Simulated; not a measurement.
Reactions of CH₆BFSSi, SMILES `C[SiH2]B(F)S`.

Program: an electronic-structure code. Geometries: PBE0-D4/def2-TZVP. ΔE: electronic, gas phase. CBS: MP2 limit from def2 TZ/QZ plus the TZ coupled-cluster correction, frozen cores. This one scheme is used for every species. Functionals use def2-TZVPP. For Se outer-core shells are correlated without core-valence functions, which leaves a few kJ/mol of doubt a bond. Scalar relativity is left out up to krypton. Each species was taken in one conformer, which may not be the lowest.

```
                                           reaction  ωB97X-V (kJ/mol)  r2SCAN-D4 (kJ/mol)
`C[SiH2]B(F)S` + `OC(F)F` → `C[SiH2]OC(F)F` + `FBS`              -106                -103
      `C[SiH2]B(F)S` + `C=N` → `C=N[SiH2]C` + `FBS`               -59                 -58
 `C[SiH2]B(F)S` + `B[SeH]` → `B[Se][SiH2]C` + `FBS`               -78                 -78
                  `C[SiH2]B(F)S` → `FBS` + `C[SiH]`               225                 234
        `C[SiH2]B(F)S` + NH₃ → `C[SiH2]B(N)F` + H₂S               -52                 -47
            `C[SiH2]B(F)S` + H₂ → `C[SiH2]BS` + H–F               102                 108
       `C[SiH2]B(F)S` + HCl → `C[SiH2]B(F)Cl` + H₂S               -19                 -16
     `C[SiH2]B(F)S` + CH₃OH → `COB(F)S` + `C[SiH3]`              -153                -153
        `C[SiH2]B(F)S` + NH₃ → `NB(F)S` + `C[SiH3]`              -130                -128
                    `C[SiH2]B(F)S` → `BSC(F)[SiH3]`               257                 266
```

(1) Give the CCSD(T)/CBS values in the same order. (Best estimate.)

Largest T1 diagnostic: 0.014, for `BSC(F)[SiH3]`.

## Answers

(1) Computed: -107, -59, -83, 214, -48, 94, -16, -151, -125, 263 kJ/mol.

Wall times of runs on species here (2 to 12 atoms): PBE0-D4/def2-TZVPP single point (22 runs), 0.05 to 3.7 s each; PBE0-D4/def2-TZVP vibrational analysis (17 runs), 0.15 s to 2.7 min each. They ran on 2 to 4 threads of various AMD EPYC, Arm Neoverse and Intel Xeon processors (where recorded). Some hosts were shared with other jobs. The program was a development build.
